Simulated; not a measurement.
`P[SiH2][SeH]` + `C#C` → `C#C[SiH2]P` + H₂Se at 400 K and 1 bar (formal exchange of groups at the Si–Se bond).

Calculated with an electronic-structure code (gas phase, PBE0-D4/def2-TZVP geometries, no zero-point term in ΔE). CBS: MP2 limit from def2 TZ/QZ plus the TZ coupled-cluster correction, frozen cores. This one scheme is used for every species. For Se outer-core shells are correlated without core-valence functions, which leaves a few kJ/mol of doubt a bond. Scalar relativity is left out up to krypton. One conformer a species, not always the lowest.

```json
{"species": "`P[SiH2][SeH]`", "CCSD(T)/CBS energy (Eh)": "-3033.74999", "H − E (kJ/mol)": "142.8", "S (J/(mol·K))": "370.3"}
{"species": "`C#C`", "CCSD(T)/CBS energy (Eh)": "-77.22717", "H − E (kJ/mol)": "85.5", "S (J/(mol·K))": "213.8"}
{"species": "`C#C[SiH2]P`", "CCSD(T)/CBS energy (Eh)": "-709.06864", "H − E (kJ/mol)": "172.4", "S (J/(mol·K))": "363.7"}
{"species": "H₂Se", "CCSD(T)/CBS energy (Eh)": "-2401.89790", "H − E (kJ/mol)": "49.4", "S (J/(mol·K))": "229.5"}
```

H − E and S are ideal-gas, rigid-rotor, harmonic terms from PBE0-D4/def2-TZVP, for one conformer and one mirror image of each species. 1 Eh = 2625.50 kJ/mol, R = 8.31446 J/(mol·K).

**Question.** By hand: ΔE, ΔH, ΔS and ΔG.

**Answer.** ΔE = (-709.06864) + (-2401.89790) − (-3033.74999) − (-77.22717) = 0.01062 Eh = 27.9 kJ/mol. Δ(H − E) = 172.4 + 49.4 − 142.8 − 85.5 = -6.5, so ΔH = 21.4 kJ/mol. ΔS = 363.7 + 229.5 − 370.3 − 213.8 = 9.1 J/(mol·K). ΔG = 21.4 − 400 × (9.1)/1000 = 17.8 kJ/mol.

**Question.** By hand: the equilibrium constant, and the temperature at which ΔG would vanish if ΔH and ΔS stayed fixed.

**Answer.** log₁₀ K = −ΔG/(RT ln 10) = -2.3. ΔG = 0 at ΔH/ΔS = 2352 K, though so small a ΔS makes that figure unsure.

The number of gas molecules stays the same, so ΔS is small and ΔH decides. A doubt of 5 kJ/mol in ΔE shifts log₁₀ K by 0.7 here. Other conformers and mirror images would add mixing entropy, several J/(mol·K) or more a flexible species. These are equilibria of isolated gas molecules and say nothing of rates. Largest T1 diagnostic: 0.014 (customary marks: 0.02 for closed shells, 0.045 for open ones).

Wall times of runs on species here (3 to 9 atoms): PBE0-D4/def2-TZVP relaxation (4 runs), 2.4 to 33 s each; PBE0-D4/def2-TZVP vibrational analysis (4 runs), 4.5 s to 2.7 min each. They ran on 2 threads of AMD EPYC 7R13 or Arm Neoverse V1 (where recorded). Some hosts were shared, so the times are rough. The program was a development build.
